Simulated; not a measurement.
Reactions of GaH6NOSi (`N[SiH](O)[GaH2]`).

Isolated molecules relaxed with PBE0-D4/def2-TZVP; ΔE leaves out vibrations. CBS: MP2 limit from def2 TZ/QZ plus the TZ coupled-cluster correction, frozen cores. This one scheme is used for every species, atoms too. For atomizations the MP2-based limit and the directly extrapolated one differ by several kJ/mol either way, and by 10 to 25 for some Ge, Se and Sn compounds, so smaller differences from it don't rank the levels. Double bonds are as drawn, so ΔE can hold a change between cis and trans. DFT in def2-TZVPP. No spin–orbit coupling; open shells (•) take unrestricted orbitals. Spin–orbit coupling would lower the free atoms: a little for O, Si; clearly for Ga. Elements past krypton have def2 core potentials. For Ga, Ge, Te outer-core shells are correlated without core-valence functions, so the limit isn't a true one: a few kJ/mol of doubt a bond, and 10 to 20 or more in all where bonds break to atoms. Scalar relativity is left out up to krypton. Each species was taken in one conformer, which may not be the lowest. Close contacts that the SMILES don't draw, and that count in the energies: Te···Ga 2.88 Å in `N[SiH]([GaH2])[TeH]`.

```tsv
reaction	PBE-D4 (eV)	r2SCAN-D4 (eV)	MP2/CBS(def2) (eV)	CCSD/CBS(def2) (eV)	CCSD(T)/CBS(def2) (eV)
`N[SiH](O)[GaH2]` + `C/C(O)=C/CCl` → `N[SiH](O)CCl` + `C/C(O)=[CH]/[GaH2]`	-0.44	-0.58	-0.66	-0.56	-0.58
`N[SiH](O)[GaH2]` + `N[SiH](N)F` → `N[Si@H](O)N[Si@@H](N)F` + `[GaH3]`	-0.71	-0.87	-0.89	-0.83	-0.85
`N[SiH](O)[GaH2]` + `C=[N][GeH]1[CH2][O]1` → `C=N[SiH](O)[GaH2]` + `[NH2][GeH]1[CH2][O]1`	0.17	0.16	0.15	0.13	0.15
`N[SiH](O)[GaH2]` → Ga• + 6 H• + N• + O• + Si•	32.53	32.34	32.88	32.15	32.59
`N[SiH](O)[GaH2]` + SiH₄ → `O[SiH]([SiH3])[GaH2]` + NH₃	0.47	0.59	0.72	0.68	0.65
`N[SiH](O)[GaH2]` + `[CH3][Ga]([CH3])[TeH]` → `N[SiH]([GaH2])[TeH]` + `[CH3][Ga]([CH3])[OH]`	0.44	0.52	0.55	0.65	0.57
`N[SiH](O)[GaH2]` + NH₃ → `N[SiH](N)O` + `[GaH3]`	-0.51	-0.70	-0.73	-0.71	-0.68
`N[SiH](O)[GaH2]` + CH₃OH → `CO[SiH](O)[GaH2]` + NH₃	-0.43	-0.48	-0.47	-0.47	-0.48
`N[SiH](O)[GaH2]` + `BC(C)[SiH3]` → `C[C@@H]([SiH3])B[Si@@H](O)[GaH2]` + NH₃	0.35	0.50	0.65	0.68	0.59
`N[SiH](O)[GaH2]` → `[NH2][GaH2]` + `O[SiH]`	2.08	2.21	2.15	2.02	2.02
```

Largest T1 diagnostic: 0.016, for `O[SiH]`.

Wall times of runs on species here (4 to 19 atoms): PBE-D4/def2-TZVPP single point (23 runs), 0.4 to 15 s each on 2 to 4 threads, plus one NVIDIA H100 GPU for 4 of the runs; r2SCAN-D4/def2-TZVPP single point (23 runs), 0.7 to 12 s each on 2 to 4 threads, plus one NVIDIA H100 GPU for 4 of the runs; PBE0-D4/def2-TZVP relaxation (23 runs), 2 to 74 s each on 2 to 4 threads, plus one NVIDIA H100 GPU for 5 of the runs; PBE0-D4/def2-TZVP vibrational analysis (17 runs), 6 s to 2.9 min each on 2 to 4 threads, plus one NVIDIA H100 GPU for 2 of the runs. They ran on various AMD EPYC, Arm Neoverse and Intel Xeon processors (where recorded). Some hosts and some GPUs were shared, so the times are rough. The program was a development build.
